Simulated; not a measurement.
A set of 12 reactions (ligand exchange), with CCSD(T)/CBS values in kJ/mol:

```
                                                                                             reaction      ΔE
                                               `OB(F)[NH][GeH3]` + `CNC` → `C[N](C)[GeH3]` + `NB(O)F`    14.8
                                    `CC(=O)N[SiH2]Cl` + `CN[SiH3]` → `CN([SiH3])[SiH2]Cl` + `CC(N)=O`    -9.9
                               `OC(O)[SiH2][SiH3]` + `[NH2][AlH2]` → `[AlH2][NH][SiH2][SiH3]` + `OCO`   -77.5
                                            `O[SiH]([SiH3])[SeH]` + CH₃OH → `CO[SiH](O)[SiH3]` + H₂Se   -35.0
                                                    `B[SiH](C)[SiH3]` + HBr → `[SiH3]Br` + `B[SiH2]C`   -82.8
                       `C#C[SiH2][AlH2]` + `[CH2]1[NH][AlH]1` → `[AlH2][N]1[CH2][AlH]1` + `C#C[SiH3]`  -107.5
        `[SiH3][SiH2][SiH2][SiH2][GeH3]` + `O[SiH2]O` → `O[SiH2]O[SiH2][SiH3]` + `[SiH3][SiH2][GeH3]`   -76.8
                                    `[Cl][In]([Cl])[CH]1BO1` + CH₃OH → `C[O][In]([Cl])[Cl]` + `B1CO1`   -29.5
                            `C[CH2][AlH][CH3]` + `O[SiH2][SiH3]` → `[CH3][AlH][O][SiH2][SiH3]` + `CC`  -186.9
                              `CN([SiH2]O)[SiH2]Cl` + `CO[SiH2]S` → `CO[SiH2]S[SiH2]Cl` + `CN[SiH2]O`    -4.1
`[SiH3][SiH2][SiH2][GeH2][SiH2][GeH3]` + `OC(O)O` → `OC(O)O[SiH3]` + `[SiH3][SiH2][GeH2][SiH2][GeH3]`   -74.3
                                          `C[Se][AlH2]` + `[AlH2][SH]` → `[AlH2][S][AlH2]` + `C[SeH]`     0.0
```

Gas-phase electronic energies from the program, PBE0-D4/def2-TZVP geometries. CCSD(T)/CBS adds triple-zeta CCSD(T) − MP2 to the extrapolated MP2 energy (def2 sets, frozen cores). This one scheme is used for every species. DFT in def2-TZVPP. B3LYP here is the variant with VWN-RPA as its local correlation; programs differ in this. Elements past krypton have def2 core potentials. For Br, Ge, In, Se outer-core shells are correlated without core-valence functions, which leaves a few kJ/mol of doubt a bond. Scalar relativity is left out up to krypton. One conformer a species, not always the lowest.

Problem. Give the mean, mean absolute and largest difference (level minus CCSD(T)/CBS, kJ/mol) for: PBE-D4, r2SCAN-D4, PBE0-D4, ωB97X-V, ωB97M-V, B3LYP, MP2/def2-TZVPP, SCS-MP2/def2-TZVPP, CCSD(T)/def2-TZVPP, HF/def2-QZVPP, MP2/def2-QZVPP, HF/CBS(def2), MP2/CBS(def2), CCSD/CBS(def2). (Best estimate.)

Solution. The calculation gave: 
```json
{"level": "PBE-D4", "mean": "9.8", "mean absolute": "12.1", "largest": "23.4"}
{"level": "r2SCAN-D4", "mean": "1.9", "mean absolute": "2.6", "largest": "8.9"}
{"level": "PBE0-D4", "mean": "7.0", "mean absolute": "8.6", "largest": "17.9"}
{"level": "ωB97X-V", "mean": "0.1", "mean absolute": "1.9", "largest": "-5.7"}
{"level": "ωB97M-V", "mean": "-0.5", "mean absolute": "2.6", "largest": "-4.5"}
{"level": "B3LYP", "mean": "-1.5", "mean absolute": "3.4", "largest": "-12.7"}
{"level": "MP2/def2-TZVPP", "mean": "-2.9", "mean absolute": "3.7", "largest": "-12.5"}
{"level": "SCS-MP2/def2-TZVPP", "mean": "-5.1", "mean absolute": "6.1", "largest": "-13.1"}
{"level": "CCSD(T)/def2-TZVPP", "mean": "0.0", "mean absolute": "2.3", "largest": "-6.1"}
{"level": "HF/def2-QZVPP", "mean": "-12.6", "mean absolute": "16.7", "largest": "-41.9"}
{"level": "MP2/def2-QZVPP", "mean": "-3.3", "mean absolute": "3.9", "largest": "-11.7"}
{"level": "HF/CBS(def2)", "mean": "-12.8", "mean absolute": "16.8", "largest": "-42.4"}
{"level": "MP2/CBS(def2)", "mean": "-2.9", "mean absolute": "3.9", "largest": "-10.4"}
{"level": "CCSD/CBS(def2)", "mean": "-1.4", "mean absolute": "2.1", "largest": "-5.8"}
```

The largest T1 diagnostic in the set is 0.016, for `B1CO1` (customary mark 0.02).

CCSD(T)/CBS is a level of theory with its own doubt, and the functionals carry their triple-zeta basis error, so these figures describe this set and don't rank the functionals.

Wall times of runs on species here (2 to 20 atoms): PBE-D4/def2-TZVPP single point (47 runs), 0.55 to 10 s each on 2 to 6 threads, plus one NVIDIA H100 GPU for 6 of the runs; r2SCAN-D4/def2-TZVPP single point (47 runs), 1.1 to 11 s each on 2 to 6 threads, plus one NVIDIA H100 GPU for 6 of the runs; B97M-V/def2-TZVPP single point (36 runs), 1.4 to 23 s each on 2 to 6 threads, plus one NVIDIA H100 GPU for 3 of the runs; MP2/def2-QZVPP single point (37 runs), 4.7 to 41 s each on 2 to 6 threads, plus one NVIDIA H100 GPU for 6 of the runs; CCSD(T)/def2-TZVPP single point (47 runs), 0.89 s to 18 min each on 2 to 6 threads, plus one NVIDIA H100 GPU for 9 of the runs; PBE0-D4/def2-TZVP vibrational analysis (33 runs), 3.5 s to 4.1 min each on 2 to 4 threads, plus one NVIDIA H100 GPU for one of the runs. They ran on various AMD EPYC, Arm Neoverse and Intel Xeon processors (where recorded). Some hosts and some GPUs were shared, so the times are rough. The program was a development build.
